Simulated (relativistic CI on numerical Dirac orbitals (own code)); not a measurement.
# Energy levels of Rg94+

Calculated at this level of theory: Dirac-Coulomb-Breit CI, separate exchange-only KLI orbitals for each configuration, model QED, unscaled Slater integrals (own radial code, finite nucleus).

Configuration list (outside the closed core [Ne]): 3s²3p⁵, 3s²3p⁴3d, 3s3p⁶, 3s3p⁵3d, 3s3p⁴3d², 3p⁶3d, 3s²3p⁴4s, 3s²3p³3d4p, 3s²3p⁴4p, 3s3p⁴3d4s, 3s²3p⁴4d, 3p⁶4s, 3s²3p⁴4f, 3s3p⁵4s, 3p⁶4p, 3s3p⁵4p, 3p⁵3d4p, 3s²3p⁴5s, 3s3p⁵4d, 3s²3p³4s4p, 3s3p⁵4f, 3s²3p⁴5p, 3s²3p⁴5d, 3s²3p⁴5f, 3s²3p⁴5g, 3s3p⁴4s², 3s²3p⁴6s, 3s²3p⁴6p, 3s²3p³3d², 3s²3p²3d³, 3s3p³3d³, 3s²3p²3d²4s, 3s²3p²3d²4p, 3s²3p²3d²4d, 3p⁵3d², 3p⁴3d³, 3p⁴3d²4s, 3p⁴3d²4p, 3p⁴3d²4d, 3s²3p³3d4s, 3s3p³3d²4s, 3s²3p²3d4s², 3s²3p²3d4s4p, 3s²3p²3d4s4d, 3p⁵3d4s, 3p⁴3d4s², 3p⁴3d4s4p, 3p⁴3d4s4d, 3s²3p³4s², 3s3p³3d4s², 3s²3p²4s²4p, 3s²3p²4s²4d, 3s²3p³4p², 3s²3p²3d4p², 3s3p³3d4p², 3s²3p²4s4p², 3s²3p²4p³, 3s²3p²4p²4d. Double excitations out of closed p, d and f shells are left out; levels of such configurations are missing from the list, as are those of other unlisted configurations, and high levels can miss mixing partners. These lack a partner that the ground configuration has and come out too high: 3s²3p⁴4f, 3s3p⁵4p, 3s²3p⁴5s, 3s3p⁵4d, 3s3p⁵4f.

The lowest level is 3s²3p⁵ ²P°3/2, with 100 % of that term; Hund's rules for 3s²3p⁵ give ²P° with J = 3/2, in agreement.

```tsv
No.	Configuration	Term	J	E (Ry)	%	jj configuration (%)
1	3s²3p⁵	²P°	3/2	0.000	100	3p3/2^3 (100)
2	3p⁴(1D)3d	²D	3/2	29.569	34	3p3/2^2 3d3/2 (100)
3	3p⁴(3P)3d	⁴D	5/2	30.420	31	3p3/2^2 3d3/2 (100)
4	3p⁴(3P)3d	²F	7/2	30.481	38	3p3/2^2 3d3/2 (100)
5	3p⁴(3P)3d	⁴P	1/2	30.543	53	3p3/2^2 3d3/2 (100)
6	3p⁴(1S)3d	²D	3/2	33.167	65	3p3/2^2 3d3/2 (100)
7	3p³(2P°)3d²(3F)	⁴F°	3/2	61.000	27	3p3/2 3d3/2^2 (100)
8	3p³(2P°)3d²(3F)	²G°	7/2	61.803	27	3p3/2 3d3/2^2 (100)
9	3s²3p³3d²	²F°	5/2	61.812	25	3p3/2 3d3/2^2 (100)
10	3p³(2P°)3d²(3F)	⁴D°	1/2	61.924	48	3p3/2 3d3/2^2 (100)
11	3p³(2P°)3d²(1S)	²P°	3/2	65.248	24	3p3/2 3d3/2^2 (100)
12	3p⁴(1D)3d	²F	7/2	67.208	49	3p3/2^2 3d5/2 (100)
13	3p⁴(3P)3d	⁴F	9/2	67.334	67	3p3/2^2 3d5/2 (100)
14	3p⁴(3P)3d	²P	1/2	68.703	65	3p3/2^2 3d5/2 (100)
15	3p⁴(1S)3d	²D	5/2	71.097	57	3p3/2^2 3d5/2 (100)
16	3p⁴(3P)3d	²P	3/2	71.951	46	3p3/2^2 3d5/2 (100)
17	3p⁴(3P)3d	²D	5/2	72.432	65	3p3/2^2 3d5/2 (99)
18	3p²(3P)3d³(2D)	⁴F	3/2	94.577	32	3p1/2^2 3d3/2^3 (100)
19	3p³(2P°)3d²(3F)	⁴G°	9/2	98.101	33	3p3/2 3d3/2 3d5/2 (100)
20	3p³(2P°)3d²(3F)	⁴F°	7/2	98.800	22	3p3/2 3d3/2 3d5/2 (100)
21	3p³(2P°)3d²(1G)	²H°	11/2	100.228	44	3p3/2 3d3/2 3d5/2 (100)
22	3p³(2P°)3d²(3F)	²F°	5/2	100.329	24	3p3/2 3d3/2 3d5/2 (100)
23	3p³(2P°)3d²(3F)	⁴D°	3/2	100.341	33	3p3/2 3d3/2 3d5/2 (100)
24	3p³(2D°)3d²(3P)	⁴P°	1/2	100.413	40	3p3/2 3d3/2 3d5/2 (100)
25	3p³(2P°)3d²(3P)	⁴D°	5/2	100.466	27	3p3/2 3d3/2 3d5/2 (100)
26	3s²3p³3d²	²F°	7/2	101.004	32	3p3/2 3d3/2 3d5/2 (100)
27	3p³(2P°)3d²(3F)	²G°	7/2	102.502	24	3p3/2 3d3/2 3d5/2 (99)
28	3p³(2P°)3d²(3P)	²D°	5/2	102.529	25	3p3/2 3d3/2 3d5/2 (100)
29	3p³(2P°)3d²(1G)	²G°	9/2	103.074	39	3p3/2 3d3/2 3d5/2 (100)
30	3p³(2P°)3d²(3P)	²P°	3/2	103.077	23	3p3/2 3d3/2 3d5/2 (100)
31	3p³(2P°)3d²(3P)	²D°	3/2	104.233	27	3p3/2 3d3/2 3d5/2 (100)
32	3p³(2P°)3d²(1G)	²F°	5/2	104.861	48	3p3/2 3d3/2 3d5/2 (100)
33	3p³(2P°)3d²(3P)	²P°	1/2	105.300	49	3p3/2 3d3/2 3d5/2 (100)
34	3p²(1S)3d³(4F)	⁴F	5/2	132.479	33	3p1/2^2 3d3/2^2 3d5/2 (100)
35	3p²(1S)3d³(4P)	⁴P	3/2	133.244	19	3p1/2^2 3d3/2^2 3d5/2 (100)
36	3p²(1S)3d³(2H)	²H	9/2	133.432	28	3p1/2^2 3d3/2^2 3d5/2 (100)
37	3p²(1S)3d³(2G)	²G	7/2	133.691	26	3p1/2^2 3d3/2^2 3d5/2 (100)
38	3p²(1S)3d³(4P)	⁴P	1/2	133.928	31	3p1/2^2 3d3/2^2 3d5/2 (100)
39	3p³(2P°)3d²(3F)	⁴G°	11/2	137.127	45	3p3/2 3d5/2^2 (100)
40	3p²(1S)3d³(2D)	²D	5/2	137.342	26	3p1/2^2 3d3/2^2 3d5/2 (100)
41	3p³(2P°)3d²(1D)	²D°	5/2	138.526	31	3p3/2 3d5/2^2 (100)
42	3p³(2P°)3d²(1D)	²F°	7/2	138.812	32	3p3/2 3d5/2^2 (100)
43	3p³(2P°)3d²(3F)	⁴F°	9/2	139.206	42	3p3/2 3d5/2^2 (100)
44	3p³(2P°)3d²(1D)	²P°	1/2	140.979	48	3p3/2 3d5/2^2 (100)
45	3p³(2P°)3d²(3F)	²F°	7/2	142.747	35	3p3/2 3d5/2^2 (100)
46	3p³(2P°)3d²(3F)	²D°	5/2	143.178	33	3p3/2 3d5/2^2 (100)
47	3p³(2P°)3d²(1S)	²P°	3/2	143.254	33	3p3/2 3d5/2^2 (100)
48	3p³(2P°)3d²(1S)	²P°	3/2	144.750	33	3p3/2 3d5/2^2 (99)
49	3p²(1S)3d³(4F)	⁴F	7/2	171.426	26	3p1/2^2 3d3/2 3d5/2^2 (100)
50	3p²(1S)3d³(4F)	⁴F	9/2	171.962	22	3p1/2^2 3d3/2 3d5/2^2 (100)
51	3p²(3P)3d³(2D)	⁴F	3/2	172.946	23	3p1/2^2 3d3/2 3d5/2^2 (100)
52	3p²(1S)3d³(2H)	²H	11/2	172.991	39	3p1/2^2 3d3/2 3d5/2^2 (100)
53	3p²(1S)3d³(4P)	⁴P	5/2	173.262	23	3p1/2^2 3d3/2 3d5/2^2 (100)
54	3p²(1S)3d³(2P)	²P	1/2	173.284	27	3p1/2^2 3d3/2 3d5/2^2 (100)
55	3p²(1S)3d³(2F)	²F	7/2	174.417	31	3p1/2^2 3d3/2 3d5/2^2 (100)
56	3p²(1S)3d³(2F)	²F	5/2	174.743	27	3p1/2^2 3d3/2 3d5/2^2 (100)
57	3p²(1S)3d³(2D)	²D	3/2	177.621	39	3p1/2^2 3d3/2 3d5/2^2 (100)
58	3s²3p⁵	²P°	1/2	205.597	99	3p1/2 3p3/2^4 (99)
59	3p²(1S)3d³(4F)	⁴F	9/2	211.144	27	3p1/2^2 3d5/2^3 (100)
60	3p²(1S)3d³(2D)	²D	3/2	213.167	23	3p1/2^2 3d5/2^3 (100)
61	3p²(1S)3d³(2D)	²D	5/2	214.448	25	3p1/2^2 3d5/2^3 (100)
62	3s3p⁶	²S	1/2	232.102	49	3p1/2 3p3/2^3 3d3/2 (50)
63	3p⁴(3P)3d	⁴D	1/2	234.007	59	3p1/2 3p3/2^3 3d3/2 (78)
64	3p⁴(3P)3d	⁴F	3/2	234.828	37	3p1/2 3p3/2^3 3d3/2 (99)
65	3p⁴(1D)3d	²G	7/2	235.465	60	3p1/2 3p3/2^3 3d3/2 (100)
66	3p⁴(3P)3d	⁴F	5/2	235.520	51	3p1/2 3p3/2^3 3d3/2 (100)
67	3p⁴(3P)3d	²D	5/2	239.903	40	3p1/2 3p3/2^3 3d3/2 (99)
68	3p⁴(1D)3d	²D	3/2	240.466	34	3p1/2 3p3/2^3 3d3/2 (99)
69	3p⁴(1D)3d	²P	1/2	242.316	31	3p1/2 3p3/2^3 3d3/2 (71)
70	3s3p⁵3d	⁴P°	1/2	259.980	73	3s 3p3/2^3 3d3/2 (84)
```

Energies count from the lowest computed level; ° marks odd parity. Percentages are summed over parent terms; the parents shown are those of the largest component, closed shells are left out there. Filled j subshells are mostly left out of the jj labels.

The mean weight of the leading LS term, summed over parents, in these 70 levels is 39 %, and that of the leading jj configuration (from the same eigenvectors) 98 %, so jj coupling describes them better and the LS labels are nominal.

At this charge energies of transitions that change n are usually good to better than 1 %, and those within a shell (Δn = 0) to a few per cent.

LS names give the leading component of a level, which can be under half, so a name can repeat, a term be missing and a line seem to break the LS rules.

Run time: the run behind this took 14 s on one thread of Arm Neoverse V1. The host was shared, so the time is rough.
